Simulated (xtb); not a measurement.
ethylene carbonate (C$_{3}$H$_{4}$O$_{3}$), singlet, geometry from GFN2-xTB. Base run: GFN1-xTB (xtb 6.7.1).

Geometry (Å):
```xyz
10

O      2.0236    -0.1020    -0.0222
C      0.8413    -0.0424    -0.0092
O      0.0253    -1.1091     0.0602
C     -1.3292    -0.7041     0.0566
C     -1.2527     0.8342    -0.0283
O      0.1353     1.1010    -0.0619
H     -1.8047    -1.0551     0.9763
H     -1.8291    -1.1523    -0.8061
H     -1.7104     1.2322    -0.9378
H     -1.6860     1.3295     0.8446
```
All else is at xtb's defaults.
Base energy -22.62899 Eh.

The base run was repeated with changes; each row names its change, and settings that it needs were set with it.

| change | ΔE vs base (kcal/mol) | SCF cycles | dipole (D) | outcome |
|---|---|---|---|---|
| base | 0.000 | 10 | 6.75 | converged |
| charge = 1; multiplicity = 2 | - | - | - | not converged |
| charge = 0; multiplicity = 5 | 398.2 | 20 | 4.15 | converged |
| charge = 2; multiplicity = 1 | - | - | - | not converged |
| charge = 0; multiplicity = 3 | 176.6 | 38 | 7.72 | converged |
| charge = -1; multiplicity = 2 | -52.58 | 35 | - | converged |
| charge = 1; multiplicity = 4 | 568.2 | 15 | - | converged |

All states are at the same geometry, so the differences are vertical. In GFN-xTB differences between charges lack an empirical shift and aren't ionisation energies, and spin states lack spin polarisation.
